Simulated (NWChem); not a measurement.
|  | SMILES | formula | geometry optimised at |
|---|---|---|---|
| A | [OH][Sn]([Br])([F])[F] | SnHOBrF2 | PBE0/def2-SVP |
| B | [PH3]->[Au][SH] | AuPH4S | PBE-D3(BJ)/def2-SVP |
| C | CO[Te]Cl | CH3ClOTe | PBE0/def2-SVP |
| D | O=CC[SeH] | C2H4OSe | PBE-D3(BJ)/def2-SVP |

Q: Rank by dipole moment, lowest first, as NWChem gives it at revPBE/def2-SVP; def2 core potentials past Kr. Flexible species stand in one conformer each, which need not be the lowest.

A: A (1.25 D), C (1.99 D), D (2.52 D), B (5.99 D)
